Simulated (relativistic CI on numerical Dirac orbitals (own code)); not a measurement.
# Rg CIII: sensitivity of the levels to the model

Base calculation: Dirac-Coulomb-Breit CI, orbitals from a KLI potential per configuration, QED by a radiative potential, unscaled Slater integrals.

Configurations in the expansion (outside the closed core 1s2): 2s²2p⁵, 2s2p⁶, 2s²2p⁴3s, 2s²2p⁴3p, 2s²2p⁴3d, 2p⁶3s, 2s2p⁵3s, 2p⁶3p, 2p⁶3d, 2s²2p⁴4s, 2s2p⁵3p, 2s²2p⁴4p, 2s²2p³3s², 2s²2p⁴4d, 2s²2p⁴4f, 2s2p⁵3d. Levels of other configurations are missing.

Variants: (1) one mean potential for all configurations. Shifts of the energy above 2s²2p⁵ ²P°3/2, in eV, for the lowest level and the first level of each name with at least 55 % of one term (blank where a level changes its place among those of its configuration and J or its character, or is not in the variant):

| Level | Base | Δ(1) |
| --- | --- | --- |
| 2s²2p⁵ ²P°3/2 | 0.0 | 0.0 |
| 2s²2p⁵ ²P°1/2 | 10485.1 | -0.5 |
| 2s2p⁶ ²S1/2 | 11376.2 | +0.4 |
| 2s²2p⁴3s ⁴P5/2 | 18198.9 | -7.3 |
| 2s²2p⁴3s ²P3/2 | 18220.1 | -7.2 |
| 2s²2p⁴3s ²S1/2 | 18324.5 | -7.7 |
| 2s²2p⁴3p ²P°1/2 | 18572.2 | -7.2 |
| 2s²2p⁴3p ⁴D°7/2 | 21463.8 | -6.4 |
| 2s²2p⁴3d ²D3/2 | 21828.1 | -8.3 |
| 2s²2p⁴3d ⁴F9/2 | 22270.3 | -7.7 |
| 2s²2p⁴3d ²P1/2 | 22297.3 | -7.7 |
| 2s²2p⁴4s ⁴P5/2 | 27751.0 | -7.9 |
| 2s²2p⁴4s ²P3/2 | 27757.9 | -8.0 |
| 2s²2p⁴4s ²S1/2 | 27872.3 | -8.5 |

At this charge energies of transitions that change n are usually good to better than 1 %, and those within a shell (Δn = 0) to a few per cent.

Ionisation energy from the two ground configurations alone: base 38677.1 eV.

LS names give the leading component of a level, which can be under half, so a name can repeat, a term be missing and a line seem to break the LS rules.

Of two timed runs behind this, the shorter took 0.4 s of wall time and the longer 0.53 s, on one thread (processor not recorded).
